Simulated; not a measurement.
Input file:

```yaml
crystal:
  periodic: [false, false, false]
  atoms:
    - { symbol: Ga, position_ang: [0.0, 0.0, 0.0] }
    - { symbol: H, position_ang: [0.0, 0.0, 1.92] }
    - { symbol: Cl, position_ang: [1.9398, 0.0, -1.12] }
    - { symbol: H, position_ang: [-1.3596, 0.0, -0.785] }
    - { symbol: Cl, position_ang: [0.5342, -2.3505, 0.8009] }
    - { symbol: H, position_ang: [0.2185, -0.9616, 1.9581] }
basis:
  gaussian: { orbitals: def2-SVP }
hamiltonian:
  xc: hf
relax:
  f_tol: 0.15
  max_steps: 25
  restrain:
    - { distance: [0, 4], at: 2.24, k: 30.0 }
    - { distance: [5, 1], at: 0.66, k: 30.0 }
    - { distance: [0, 1], at: 2.77, k: 30.0 }
    - { distance: [5, 4], at: 2.57, k: 30.0 }
```

Run as:

```bash
$ dft run input.yaml --threads 1 --pin off --max-ram 2048MiB --backend cpu --events-out ev --progress --plain --runs-dir out
```

Hardware: 1 thread of Arm Neoverse V1 (shared host).

Roughly how long does this run take, and how much memory?

16 s, with a peak of 0.17 GiB, for 9 ionic steps.
